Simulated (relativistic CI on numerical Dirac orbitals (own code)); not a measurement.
## Calculated levels, Cf LXXVIII

Computed by Dirac-Coulomb-Breit CI, orbitals from a KLI potential per configuration, a model potential for QED, unscaled Slater integrals (own radial code, finite nucleus).

CI space (outside the closed core [Ne]): 3s2 3p6 3d3, 3s2 3p5 3d4, 3s 3p6 3d4, 3s2 3p6 3d2 4s, 3s2 3p6 3d2 4p, 3s2 3p6 3d2 4d, 3s2 3p5 3d3 4s, 3s2 3p6 3d2 4f, 3s2 3p5 3d3 4p, 3s2 3p6 3d 4s 4p, 3s 3p6 3d3 4s, 3s2 3p6 3d2 5s, 3s2 3p6 3d2 5p, 3s 3p6 3d3 4p, 3s2 3p6 3d 4p 4d, 3p6 3d4 4p, 3s2 3p6 3d2 5d, 3s2 3p6 3d2 5f, 3s 3p6 3d2 4s 4p, 3p6 3d5, 3p5 3d6, 3p5 3d5 4s, 3s2 3p6 3d 4s2, 3s2 3p6 4s2 4p, 3s2 3p6 4s2 4d, 3s2 3p6 3d 4s 4d, 3s2 3p6 4s 4p 4d, 3s2 3p6 4s 4d2, 3s2 3p5 3d 4s2 4d, 3p6 3d4 4s, 3p5 3d4 4s2, 3s2 3p6 3d 4p2, 3s2 3p6 4s 4p2, 3s2 3p6 4p3, 3s2 3p6 4p2 4d, 3s2 3p5 3d 4s 4p2, 3s 3p6 3d2 4s2, 3s 3p6 3d 4s2 4p, 3s 3p6 3d 4s2 4d. Double excitations out of closed p, d and f shells are left out; levels of such configurations are missing from the list, as are those of other unlisted configurations, and high levels can miss mixing partners. These lack a partner that the ground configuration has and come out too high: 3s2 3p5 3d3 4p.

The lowest level is 3s2 3p6 3d3 2D_3/2, with 44 % of that term; Hund's rules for 3s2 3p6 3d3 give 4F with J = 3/2, of which the calculation keeps J, while another term leads.

| No. | Configuration | Term | J | E (10³ cm⁻¹) | % | Next component (%) | Lifetime (s) |
| --- | --- | --- | --- | --- | --- | --- | --- |
| 1 | 3s2 3p6 3d3 | 2D | 3/2 | 0.0 | 44 | 38 4F |  |
| 2 | 3s2 3p6 3d3 | 4F | 5/2 | 2118.9 | 77 | 20 2D | 5.09e-09 |
| 3 | 3s2 3p6 3d3 | 4P | 3/2 | 2189.2 | 38 | 35 4F | 6.53e-09 |
| 4 | 3s2 3p6 3d3 | 2H | 9/2 | 2214.2 | 50 | 40 2G |  |
| 5 | 3s2 3p6 3d3 | 2G | 7/2 | 2232.6 | 51 | 25 2F | 9.89e-06 |
| 6 | 3s2 3p6 3d3 | 4P | 1/2 | 2252.8 | 55 | 45 2P | 1.79e-08 |
| 7 | 3s2 3p6 3d3 | 2D | 5/2 | 2552.7 | 53 | 25 2F | 9.06e-08 |
| 8 | 3s2 3p5 3d4 | 2P° | 3/2 | 3396.0 | 20 | 20 4D° | 2.93e-11 |
| 9 | 3s2 3p6 3d3 | 4F | 7/2 | 4332.5 | 73 | 25 2G | 3.11e-09 |
| 10 | 3s2 3p6 3d3 | 4F | 9/2 | 4384.6 | 47 | 39 2H | 5.19e-09 |
| 11 | 3s2 3p6 3d3 | 4P | 3/2 | 4462.0 | 40 | 36 2D | 2.89e-09 |
| 12 | 3s2 3p6 3d3 | 2H | 11/2 | 4482.6 | 100 |  | 1.42e-08 |
| 13 | 3s2 3p6 3d3 | 2P | 1/2 | 4495.8 | 55 | 45 4P | 4.25e-09 |
| 14 | 3s2 3p6 3d3 | 4P | 5/2 | 4498.4 | 46 | 35 2D | 4.98e-09 |
| 15 | 3s2 3p6 3d3 | 2F | 7/2 | 4604.2 | 73 | 24 2G | 1.11e-08 |
| 16 | 3s2 3p6 3d3 | 2F | 5/2 | 4624.1 | 49 | 35 2D | 8.00e-09 |
| 17 | 3s2 3p6 3d3 | 2D | 3/2 | 4879.3 | 86 | 11 2P | 6.98e-09 |
| 18 | 3s2 3p5 3d4 | 4D° | 5/2 | 5438.5 | 30 | 20 6D° | 2.65e-11 |
| 19 | 3s2 3p5 3d4 | 4P° | 1/2 | 5528.5 | 27 | 25 2P° | 1.22e-11 |
| 20 | 3s2 3p5 3d4 | 2D° | 3/2 | 5536.6 | 25 | 22 4F° | 3.93e-11 |
| 21 | 3s2 3p5 3d4 | 4F° | 9/2 | 5548.1 | 26 | 23 2G° | 3.44e-11 |
| 22 | 3s2 3p5 3d4 | 2F° | 7/2 | 5557.7 | 27 | 21 4D° | 2.90e-11 |
| 23 | 3s2 3p5 3d4 | 2H° | 11/2 | 5577.2 | 31 | 29 4G° | 5.82e-11 |
| 24 | 3s2 3p5 3d4 | 2F° | 7/2 | 5631.3 | 21 | 19 2G° | 2.18e-11 |
| 25 | 3s2 3p5 3d4 | 2F° | 5/2 | 5699.3 | 24 | 24 2D° | 1.67e-11 |
| 26 | 3s2 3p5 3d4 | 4D° | 3/2 | 5761.8 | 21 | 17 2D° | 1.76e-11 |
| 27 | 3s2 3p5 3d4 | 2G° | 9/2 | 5785.5 | 33 | 20 2H° | 6.18e-11 |
| 28 | 3s2 3p5 3d4 | 4D° | 5/2 | 5788.7 | 24 | 18 2D° | 3.80e-11 |
| 29 | 3s2 3p5 3d4 | 2F° | 7/2 | 5840.1 | 25 | 23 4F° | 3.71e-11 |
| 30 | 3s2 3p5 3d4 | 4D° | 1/2 | 6043.3 | 41 | 35 2P° | 2.31e-13 |
| 31 | 3s2 3p5 3d4 | 2F° | 5/2 | 6088.9 | 41 | 28 4G° | 2.06e-13 |
| 32 | 3s2 3p5 3d4 | 2D° | 3/2 | 6165.2 | 40 | 30 4F° | 1.84e-13 |
| 33 | 3s2 3p6 3d3 | 2G | 9/2 | 6611.0 | 46 | 44 4F | 2.81e-09 |
| 34 | 3s2 3p6 3d3 | 2P | 3/2 | 6784.3 | 46 | 35 2D | 2.74e-09 |
| 35 | 3s2 3p6 3d3 | 2D | 5/2 | 6901.7 | 56 | 20 2F | 2.55e-09 |
| 36 | 3s2 3p5 3d4 | 6D° | 7/2 | 7594.6 | 29 | 23 6F° | 1.32e-11 |
| 37 | 3s2 3p5 3d4 | 6D° | 9/2 | 7602.2 | 26 | 15 4H° | 3.48e-11 |
| 38 | 3s2 3p5 3d4 | 4G° | 11/2 | 7661.9 | 33 | 22 6F° | 3.23e-11 |
| 39 | 3s2 3p5 3d4 | 4P° | 1/2 | 7670.5 | 32 | 28 4D° | 3.01e-11 |
| 40 | 3s2 3p5 3d4 | 4F° | 3/2 | 7677.2 | 23 | 23 2P° | 8.55e-12 |
| 41 | 3s2 3p5 3d4 | 4I° | 13/2 | 7700.7 | 45 | 43 4H° | 4.19e-11 |
| 42 | 3s2 3p5 3d4 | 6P° | 5/2 | 7703.8 | 24 | 22 4F° | 2.50e-11 |
| 43 | 3s2 3p5 3d4 | 2K° | 15/2 | 7721.0 | 57 | 43 4I° | 3.97e-05 |
| 44 | 3s2 3p5 3d4 | 4G° | 11/2 | 7741.5 | 31 | 27 2I° | 6.52e-11 |
| 45 | 3s2 3p5 3d4 | 4F° | 7/2 | 7744.1 | 22 | 21 2G° | 7.40e-12 |

Energies count from the lowest computed level; ° marks odd parity; lifetimes are radiative, by E1, M1, E2, M2, E3 decay to levels of this space only; some are left blank where a channel outside the calculation adds to the decay or the decay crosses a small, uncertain gap.

The mean weight of the leading LS term, summed over parents, in these 45 levels is 41 %, and that of the leading jj configuration (from the same eigenvectors) 99 %, so jj coupling describes them better and the LS labels are nominal.

At this charge energies of transitions that change n are usually good to better than 1 %, and those within a shell (Δn = 0) to a few per cent.

LS names give the leading component of a level, which can be under half, so a name can repeat, a term be missing and a line seem to break the LS rules.

Timing: the run behind this took 4.1 s (wall time) on one thread of Arm Neoverse V1. The host was shared, so the time is rough.
